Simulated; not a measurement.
Neutral einsteinium inside a hard spherical wall (all orbitals vanish at R), configuration held at [Rn] 5f11 7s2 and not refilled when levels cross. All-electron calculation, scalar-relativistic Kohn-Sham, PBE, spin-polarised, spherical densities, finite nucleus; open shells are filled with parallel spins first (spin-orbit coupling, left out, can overturn this in heavy ions); Fermi nuclear charge, rms radius 5.85 fm (estimated from 0.836 A^(1/3) + 0.57 fm). Program: a radial shooting solver on a logarithmic mesh with Libxc functionals. Eigenvalues in eV for spin up, with the zero of energy where the potential of the charges vanishes at infinity; a dash marks a level that is unbound or too diffuse for the functional's potential to be trusted. A positive occupied level is held by the wall or, in an anion where self-interaction has pushed it up, behind a barrier. The pressure on the wall is -dE/dV.

R (bohr)  E (hartree)  kinetic (hartree)    e(6s)    e(6p)   e(5f)   e(7s)  e(7p, empty)  e(6d, empty)  pressure (GPa)
free      -33794.5682          41066.608  -58.644  -25.057  -5.331  -4.063        -0.870        -0.736               0
12        -33794.5680          41066.612  -58.621  -25.034  -5.308  -4.045        -0.733        -0.693         0.00393
8         -33794.5553          41066.711  -58.120  -24.540  -4.815  -3.585         0.505        -0.110           0.458
6         -33794.4777          41067.133  -56.723  -23.192  -3.433  -1.823         4.055         1.538            5.84
5         -33794.3154          41067.882  -55.046  -21.628  -1.748   1.046         9.244         3.709            25.4
4         -33793.7585          41070.363  -51.366  -18.242   2.099   9.071        22.387         8.854             152
3.5       -33792.9667          41073.869  -47.566  -14.603   6.254  18.724        36.851        14.473             445
3         -33791.0678          41082.037  -40.653   -7.419  14.094  38.534        64.306        25.380            1530
2         -33769.4928          41163.608    6.967   51.703  64.627  194.90        255.27        109.55           34000

Cost: 9 timed runs behind this took 0.32 to 0.42 s of wall time each (median 0.37 s), on one thread (processor not recorded).
